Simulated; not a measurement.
All-electron atom: Pu II in [Rn] 5f6 7s1. All-electron calculation, Dirac Kohn-Sham, PBEsol, spin-unpolarised, spherical densities, point nucleus; open shells are shared between the two j in proportion to 2j + 1. Program: a radial shooting solver on a logarithmic mesh with Libxc functionals.

Unscreened Slater integrals over Kohn-Sham orbitals (hartree). Large and small components are both included.

integral,value
"F0(5f7/2,5f7/2)",0.64100
"F2(5f7/2,5f7/2)",0.30728
"F4(5f7/2,5f7/2)",0.19708
"F6(5f7/2,5f7/2)",0.14345
"F0(5f7/2,5f5/2)",0.65292
"F2(5f7/2,5f5/2)",0.31380
"F4(5f7/2,5f5/2)",0.20152
"G2(5f7/2,5f5/2)",0.31342
"G4(5f7/2,5f5/2)",0.20133
"G6(5f7/2,5f5/2)",0.14664
"F0(5f7/2,7s1/2)",0.29975
"G3(5f7/2,7s1/2)",0.023904
"F0(5f7/2,6p3/2)",0.53564
"F2(5f7/2,6p3/2)",0.24010
"G2(5f7/2,6p3/2)",0.17059
"G4(5f7/2,6p3/2)",0.12283
"F0(5f5/2,5f5/2)",0.66538
"F2(5f5/2,5f5/2)",0.32092
"F4(5f5/2,5f5/2)",0.20641
"F0(5f5/2,7s1/2)",0.30102
"G3(5f5/2,7s1/2)",0.021875
"F0(5f5/2,6p3/2)",0.54220
"F2(5f5/2,6p3/2)",0.23973
"G2(5f5/2,6p3/2)",0.16556
"G4(5f5/2,6p3/2)",0.11999
"F0(7s1/2,7s1/2)",0.24012
"F0(7s1/2,6p3/2)",0.29207
"G1(7s1/2,6p3/2)",0.036231
"F0(6p3/2,6p3/2)",0.48717
"F2(6p3/2,6p3/2)",0.26532

Timing: the run behind this took 0.31 s of wall time on one thread (processor not recorded).
